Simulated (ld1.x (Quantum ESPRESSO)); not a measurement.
# Pseudopotential generation for Cr (Z = 24): ultrasoft, PBEsol, scalar-relativistic.

ld1.x (Quantum ESPRESSO) 7.5 input, shortened:

```
&input
   title='Cr', zed=24., rel=1, dft='PBESOL', iswitch=3,
   config='[Ar] 3d5 4s1 4p0'
 /
 &inputp
   pseudotype=3, tm=.true., lloc=-1, rcloc=1.95,
   nlcc=.false.
 /
6
4S  1  0   1.00   0.00  1.90  2.35  0.0
4S  1  0   0.00   0.05  1.90  2.35  0.0
3P  2  1   6.00   0.00  1.35  1.45  0.0
4P  3  1   0.00   0.00  1.35  1.45  0.0
3D  3  2   5.00   0.00  1.45  1.60  0.0
3D  3  2   0.00   1.25  1.45  1.60  0.0
 &test
   configts(1)='3p6 3d5 4s1 4p0'
 /
```

Q: Does the generator finish with these settings?

A: No. ld1.x (Quantum ESPRESSO) 7.5 stopped with "chargeps: negative rho": the pseudo-density turned negative during the self-consistent test, most likely because a state had been found with a wrong node count and its wave set to zero before. Before that it printed "Warning: n=1, l=0 expected 0 nodes, found 1".

The run behind this lasted 0.66 s of wall time on one thread (processor not recorded).
